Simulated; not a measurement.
Reactions of ClH6SbSi2 (`[SiH3][Sb]([SiH3])[Cl]`).

Program: an electronic-structure code. Geometries: PBE0-D4/def2-TZVP. ΔE: electronic, gas phase. CCSD(T)/CBS adds triple-zeta CCSD(T) − MP2 to the extrapolated MP2 energy (def2 sets, frozen cores). This one scheme is used for every species. Elements past krypton have def2 core potentials. For Sb, Se outer-core shells are correlated without core-valence functions, which leaves a few kJ/mol of doubt a bond. Scalar relativity is left out up to krypton. Each species was taken in one conformer, which may not be the lowest.

| reaction | MP2/CBS(def2) (kcal/mol) |
| --- | --- |
| `[SiH3][Sb]([SiH3])[Cl]` + `CB[SiH2][AlH2]` → `[AlH2][SiH2]BC[SiH3]` + `[SiH3][SbH][Cl]` | 7.2 |
| `[SiH3][Sb]([SiH3])[Cl]` + `CCO` → `CC(O)[SiH3]` + `[SiH3][SbH][Cl]` | 16.6 |
| `[SiH3][Sb]([SiH3])[Cl]` + `[NH2][Al]([NH2])[F]` → `[NH2][Al]([F])[NH][SiH3]` + `[SiH3][SbH][Cl]` | -2.4 |
| `[SiH3][Sb]([SiH3])[Cl]` + `CC(F)=C=N` → `[F][Sb]([SiH3])[Cl]` + `CC([SiH3])=C=N` | -33.6 |
| `[SiH3][Sb]([SiH3])[Cl]` + `NC(N)O` → `NC(O)N[SiH3]` + `[SiH3][SbH][Cl]` | 0.2 |
| `[SiH3][Sb]([SiH3])[Cl]` + `C[SiH](O)O` → `C[SiH](O)O[SiH3]` + `[SiH3][SbH][Cl]` | -13.7 |
| `[SiH3][Sb]([SiH3])[Cl]` + `O[SiH](F)[SiH2]Cl` → `[SiH3][SbH][SiH3]` + `O[SiH](F)[SiH](Cl)Cl` | -9.8 |
| `[SiH3][Sb]([SiH3])[Cl]` + `ClB[SeH]` → `[SiH3][Se]BCl` + `[SiH3][SbH][Cl]` | -3.7 |
| `[SiH3][Sb]([SiH3])[Cl]` + `CNB[SiH3]` → `CN([SiH3])B[SiH3]` + `[SiH3][SbH][Cl]` | 3.9 |
| `[SiH3][Sb]([SiH3])[Cl]` + `C=C=CN` → `C=C=C(N)[SiH3]` + `[SiH3][SbH][Cl]` | 9.2 |

Q: Give the CCSD(T)/CBS values in the same order. (An estimate is asked.)

A: The calculation gave: 6.5, 15.4, -3.3, -30.7, -0.6, -14.6, -9.0, -3.6, 3.5, 8.9 kcal/mol.

Largest T1 diagnostic: 0.014, for `[AlH2][SiH2]BC[SiH3]`.

Wall-clock times of runs on species here (5 to 15 atoms): PBE0-D4/def2-TZVP relaxation (24 runs), 8 s to 1.7 min each on 2 to 4 threads, plus one NVIDIA H100 GPU for one of the runs; PBE0-D4/def2-TZVP vibrational analysis (18 runs), 32 s to 4.4 min each on 2 to 4 threads. They ran on various AMD EPYC, Arm Neoverse and Intel Xeon processors (where recorded). Some hosts and some GPUs were shared with other jobs. The program was a development build.
